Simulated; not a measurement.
Results of a calculation; reference values are marked as such.
Problem. All-electron atom: the thorium ion Th66+ in [Ar] 3d6. Code: a radial shooting solver on a logarithmic mesh with Libxc functionals. Model: Dirac Kohn-Sham, relativistic LDA (MacDonald-Vosko exchange, VWN5 correlation), spin-unpolarised, spherical densities, finite nucleus; open shells fill j = l - 1/2 first; Fermi nuclear charge, rms radius 5.7848 fm.

Spin-orbit splittings of the eigenvalues, e(l+1/2) - e(l-1/2), with zeta = 2 splitting/(2l+1) and mean radii in bohr:

| shell | occ. | splitting (eV) | zeta (eV) | <r> j=l-1/2 | <r> j=l+1/2 |
|---|---|---|---|---|---|
| 2p | 6 | ? | ? | 0.04747 | 0.05723 |
| 3p | 6 | 855.9 | 570.6 | 0.1378 | 0.1535 |
| 3d | 6 | 183.8 | 73.51 | 0.1314 | 0.1360 |

Estimate the 2p splitting.

Solution. 3411 eV (zeta = 2274 eV).

Cost: the run behind this needed 0.07 s of wall time on one thread (processor not recorded).
